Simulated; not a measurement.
## Nudged elastic band run: CH₂OSe

Input file:

```yaml
crystal:
  periodic: [false, false, false]
  atoms:
    - { symbol: O, position_ang: [-0.566893, -0.855566, -0.068889] }
    - { symbol: C, position_ang: [0.258718, 0.177535, 0.073604] }
    - { symbol: Se, position_ang: [1.764029, 0.108126, 0.972784] }
    - { symbol: H, position_ang: [-1.334439, -0.597827, -0.600135] }
    - { symbol: H, position_ang: [-0.071616, 1.094033, -0.418763] }
basis:
  gaussian: { orbitals: def2-mTZVP }
hamiltonian:
  xc: pbe0
  dispersion: d4
neb:
  order_check: false
  images: 2
  f_tol: 0.03
  max_iterations: 60
  climbing: true
  final_atoms:
    - { symbol: O, position_ang: [-0.89514502, -0.35404434, -0.42418138] }
    - { symbol: C, position_ang: [0.15055119, 0.36053873, -0.04929043] }
    - { symbol: Se, position_ang: [1.50733493, -0.20441886, 0.92565284] }
    - { symbol: H, position_ang: [-0.7870742, -1.25331675, -0.06685441] }
    - { symbol: H, position_ang: [0.0741321, 1.37754222, -0.42672562] }
  initial_path:
    images:
      - { positions_ang: [[-0.566893, -0.855566, -0.068889], [0.258718, 0.177535, 0.073604], [1.764029, 0.108126, 0.972784], [-1.334439, -0.597827, -0.600135], [-0.071616, 1.094033, -0.418763]] }
      - { positions_ang: [[-0.73691352, -0.64534684, 0.08163437], [0.19974622, 0.34914293, 0.07674537], [1.63439424, -0.12011605, 0.81625488], [-1.02602418, -0.96045314, -0.62863683], [-0.02140377, 1.3030741, -0.3873968]] }
      - { positions_ang: [[-0.84633086, -0.47817295, -0.03679643], [0.16369062, 0.41014417, 0.03578056], [1.54882955, -0.22429767, 0.8005445], [-0.84356924, -1.17894972, -0.45087663], [0.02717893, 1.39757717, -0.390051]] }
      - { positions_ang: [[-0.89514502, -0.35404434, -0.42418138], [0.15055119, 0.36053873, -0.04929043], [1.50733493, -0.20441886, 0.92565284], [-0.7870742, -1.25331675, -0.06685441], [0.0741321, 1.37754222, -0.42672562]] }
```

Launched with:

```bash
$ dft run input.yaml --threads 1 --pin off --max-ram 2048MiB --backend cpu --events-out ev --progress --plain --runs-dir out
```

Output, in part (warnings, iteration lines, the closing report on the highest movable image, with atoms numbered from 0):

```
NEB end point (image 0): max|allowed force component| = 3.134e-3 eV/Å (the criterion of neb.relax_end_points is 1.000e-2)
NEB end point (image 3): max|allowed force component| = 4.783e-3 eV/Å (the criterion of neb.relax_end_points is 1.000e-2)
NEB iter   1: max|band force component| = 1.158e1 eV/Å  barrier→ = 1.5724 eV  barrier← = 1.8184 eV  Δτ_max = 0.1633 Å  (107 SCF iters)
NEB iter   2: max|band force component| = 1.810e0 eV/Å  barrier→ = 0.4868 eV  barrier← = 0.7328 eV  Δτ_max = 0.1943 Å  (64 SCF iters)
NEB iter   3: max|band force component| = 1.361e0 eV/Å  barrier→ = 0.3911 eV  barrier← = 0.6371 eV  Δτ_max = 0.0771 Å  (63 SCF iters)
NEB iter   4: max|band force component| = 6.917e-1 eV/Å  barrier→ = 0.3317 eV  barrier← = 0.5777 eV  Δτ_max = 0.0156 Å  (64 SCF iters)
NEB iter   5: max|band force component| = 5.511e-1 eV/Å  barrier→ = 0.3208 eV  barrier← = 0.5668 eV  CI = image 1  Δτ_max = 0.0997 Å  (68 SCF iters)
NEB iter   6: max|band force component| = 4.354e-1 eV/Å  barrier→ = 0.3935 eV  barrier← = 0.6395 eV  CI = image 1  Δτ_max = 0.0994 Å  (63 SCF iters)
NEB iter   7: max|band force component| = 2.776e-1 eV/Å  barrier→ = 0.4268 eV  barrier← = 0.6728 eV  CI = image 1  Δτ_max = 0.0113 Å  (66 SCF iters)
NEB iter   8: max|band force component| = 1.077e-1 eV/Å  barrier→ = 0.4255 eV  barrier← = 0.6715 eV  CI = image 1  Δτ_max = 0.0047 Å  (59 SCF iters)
NEB iter   9: max|band force component| = 6.375e-2 eV/Å  barrier→ = 0.4250 eV  barrier← = 0.6710 eV  CI = image 1  Δτ_max = 0.0132 Å  (53 SCF iters)
NEB iter  10: max|band force component| = 1.046e-1 eV/Å  barrier→ = 0.4256 eV  barrier← = 0.6717 eV  CI = image 1  Δτ_max = 0.0066 Å  (58 SCF iters)
NEB iter  11: max|band force component| = 3.475e-2 eV/Å  barrier→ = 0.4250 eV  barrier← = 0.6711 eV  CI = image 1  Δτ_max = 0.0054 Å  (53 SCF iters)
NEB iter  12: max|band force component| = 8.656e-3 eV/Å  barrier→ = 0.4249 eV  barrier← = 0.6709 eV  CI = image 1  Δτ_max = 0.0000 Å  (107 SCF iters)
Total energy: -68454.83797300 eV, -2515.6688951522 hartree
Atom 0 at    -0.896089    -0.521772     0.109796 Å, force    -0.001494     0.005454     0.006374 eV/Å
Atom 1 at     0.180800     0.295926     0.097425 Å, force     0.002689     0.002716     0.000834 eV/Å
Atom 2 at     1.743351    -0.083538     0.787523 Å, force     0.003505    -0.001565     0.001627 eV/Å
Atom 3 at    -0.961227    -1.043180    -0.701453 Å, force    -0.001287    -0.005585    -0.007923 eV/Å
Atom 4 at    -0.017035     1.278865    -0.334689 Å, force    -0.003414    -0.001020    -0.000912 eV/Å
Dipole moment:    -0.244074    -0.010198    -0.425299 e Å
```

The run converged. Another band between the same ends (7 images) ends at a top of the same energy, where a vibrational analysis finds 1 clearly imaginary mode. So few images can step over the top or miss a turn of the path.

Final band (atoms are numbered from 1 in the order of the input):

| image | path coordinate (Å) | energy (eV) | dihedral H4–O1–C2–Se3 (°) |
| --- | --- | --- | --- |
| 0 | 0.00 | 0.00 | 180 |
| 1 | 0.86 | 0.42 | -95 |
| 2 | 1.31 | 0.10 | -45 |
| 3 | 1.76 | -0.25 | 0 |

Run time: 3.4 min on 1 thread of Intel(R) Xeon(R) Processor @ 2.50GHz (Skylake/Cascade Lake) (shared host), peak memory 0.17 GiB.
